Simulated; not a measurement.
C2H8Be2⁺, that is (MeBe-mu-H)2 with one electron fewer. Total charge 1; doublet. Geometry PBE-D4/def2-TZVP, that of the neutral singlet; atoms count from 1.

Cartesian coordinates in Å:
```
Be 1.004 0.062 0.075
C 2.688 0.133 0.184
H 0.092 -0.457 -0.982
Be -1.005 -0.064 -0.057
C -2.688 -0.132 -0.181
H -0.094 0.454 1.000
H 3.052 0.839 0.945
H 3.164 0.400 -0.774
H 3.096 -0.858 0.455
H -3.073 0.800 -0.635
H -3.192 -0.226 0.793
H -3.045 -0.953 -0.823
```

Question: Estimate the Mulliken populations from the PBE0/def2-TZVP orbitals of the program.

Answer: 
```json
{"atom": "Be1", "charge (e)": "0.09", "spin (α − β)": "0.17"}
{"atom": "C2", "charge (e)": "-0.31", "spin (α − β)": "0.32"}
{"atom": "H3", "charge (e)": "0.11", "spin (α − β)": "0.00"}
{"atom": "Be4", "charge (e)": "0.09", "spin (α − β)": "0.17"}
{"atom": "C5", "charge (e)": "-0.31", "spin (α − β)": "0.32"}
{"atom": "H6", "charge (e)": "0.11", "spin (α − β)": "0.00"}
{"atom": "H7", "charge (e)": "0.20", "spin (α − β)": "0.00"}
{"atom": "H8", "charge (e)": "0.20", "spin (α − β)": "0.00"}
{"atom": "H9", "charge (e)": "0.20", "spin (α − β)": "0.00"}
{"atom": "H10", "charge (e)": "0.20", "spin (α − β)": "0.01"}
{"atom": "H11", "charge (e)": "0.20", "spin (α − β)": "0.00"}
{"atom": "H12", "charge (e)": "0.20", "spin (α − β)": "0.00"}
```
Mulliken values depend strongly on the basis.

Question: Where does the spin sit?

Answer: Summed by element: Be 0.34, C 0.63, H 0.03, of 1 unpaired in all. Largest on single atoms: C5 0.32, C2 0.32, Be4 0.17.

Question: And the Mayer bond orders between heavy atoms (over 0.3)?

Answer: Be1–C2 0.76 (1.69 Å); Be1–Be4 0.69 (2.02 Å); Be4–C5 0.76 (1.69 Å).
